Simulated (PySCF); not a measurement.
**Radial density of Bk⁵⁶⁺ (berkelium, charge +56)**

PW91, [Kr] 4d5, high-spin 6S determinant. Computed with PySCF 2.14 in an even-tempered Gaussian basis (18 s from 8 bohr⁻², ratio 2.5; 14 p from 10 bohr⁻², ratio 2.5; 8 d from 10 bohr⁻², ratio 2.5; 4 f from 46 bohr⁻², ratio 2.7; 3 g from 69 bohr⁻², ratio 2.7), with scalar relativity by spin-free X2C-1e.

```
r (bohr)  4πr²ρ (e/bohr)  4πr²(ρα − ρβ)
  0.0120           131.4         0.0143
  0.0202           134.5         0.1912
  0.0340           189.9         1.5585
  0.0573           157.7         6.8269
  0.0963           171.6         8.3734
   0.162           103.4         0.7669
   0.272           70.11        23.2760
   0.458           10.43         4.1611
   0.771         0.03756         0.0205
```

Densities and radii are taken from the X2C orbitals without a picture-change correction, which distorts them close to the nucleus.

Spin-orbit coupling, which splits the p, d and f shells strongly at this Z, is absent. Spin-orbit coupling is strong in this species (close to jj coupling), so the high-spin LS determinant is a model state, not a physical level.
